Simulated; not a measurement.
## What each rung costs, and what it gives

Saddle point of CH₅AlCl₂O, singlet (AlHCl₂ ([Cl][AlH][Cl]) + CH₄O ([CH3][OH]) → CH₃AlCl₂O ([CH3][O][Al]([Cl])[Cl]) + H₂; bonds formed: H2–H5; dative contacts that become bonds: Al1–O6; bonds broken: Al1–H2, H5–O6), PBE0-D4/def2-TZVP structure:

```csv
atom,x (Å),y (Å),z (Å)
Al1,-1.3710,0.3816,-0.1878
H2,-1.5722,-1.1047,0.7161
Cl3,-1.3684,0.0183,-2.2495
Cl4,-2.5156,1.9434,0.5833
H5,-0.5637,-0.8464,0.8170
O6,0.2329,0.0846,0.5769
C7,1.5337,-0.0916,0.0360
H8,1.9538,0.8872,-0.2012
H9,2.1645,-0.5751,0.7826
H10,1.5060,-0.6975,-0.8733
```

Barriers are electronic and count from the start structure reached by relaxing down the imaginary mode.

Program: an electronic-structure code. Basis: as named in each row. Cores are frozen in the correlated methods. B3LYP uses VWN-RPA correlation. Extrapolation: Hartree–Fock as exp(−7.88 √X), correlation as X^−2.97.

Times are rough, for one single point on 8 threads of a shared host (Arm Neoverse V1).

The estimate by CCSD(T) at an estimated basis limit (MP2 extrapolated from triple and quadruple zeta, plus CCSD(T) − MP2 in triple zeta) is 23.39 kcal/mol.

| method | basis | time (s) | barrier (kcal/mol) | method less estimate |
| --- | --- | --- | --- | --- |
| HF | STO-3G | under 1 | 60.65 | 37.26 |
| PBE-D4 | STO-3G | under 1 | 29.30 | 5.91 |
| SPW92 | def2-SVP | under 1 | 13.62 | -9.77 |
| PBE-D4 | def2-SVP | under 1 | 16.68 | -6.71 |
| B3LYP-D4 | 6-31G | under 1 | 32.54 | 9.15 |
| PBE0-D4 | def2-SVP | under 1 | 20.98 | -2.41 |
| SPW92 | def2-TZVPP | under 1 | 13.78 | -9.61 |
| PBE-D4 | def2-TZVPP | 1 | 16.60 | -6.79 |
| BLYP-D4 | def2-TZVPP | 2 | 18.43 | -4.96 |
| B3LYP-D4 | def2-TZVPP | 2 | 21.22 | -2.17 |
| BHLYP-D4 | def2-TZVPP | 2 | 25.69 | 2.30 |
| CAM-B3LYP-D4 | def2-TZVPP | 3 | 22.28 | -1.11 |
| CCSD(T) | def2-SVP | 3 | 24.57 | 1.18 |
| PBE0-D4 | def2-TZVPP | 3 | 20.37 | -3.02 |
| r2SCAN-D4 | def2-TZVPP | 3 | 18.26 | -5.13 |
| wB97M-V | def2-SVP | 3 | 23.13 | -0.26 |
| RPA on PBE | def2-TZVPP | 4 | 22.94 | -0.45 |
| r2SCAN0-D4 | def2-TZVPP | 4 | 21.29 | -2.10 |
| B2PLYP | def2-TZVPP | 4 | 21.61 | -1.78 |
| PBE-QIDH | def2-TZVPP | 4 | 22.40 | -0.99 |
| wB97X-V | def2-TZVPP | 6 | 23.30 | -0.09 |
| B97M-V | def2-TZVPP | 6 | 22.07 | -1.32 |
| wB97M-V | def2-TZVPP | 8 | 23.23 | -0.16 |
| MP2 | def2-QZVPP | 20 | 21.70 | -1.69 |
| CCSD(T) | def2-TZVPP | 110 | 23.32 | -0.07 |

All methods are single points on the PBE0-D4 structures.

No T1 diagnostic of these runs exceeds 0.011.

The step is the kind of ligand exchange by which a precursor binds to a hydroxyl group, or is hydrolysed, in atomic layer deposition of oxides.

Labels in which every atom is bracketed show which atoms are joined, not bond orders.
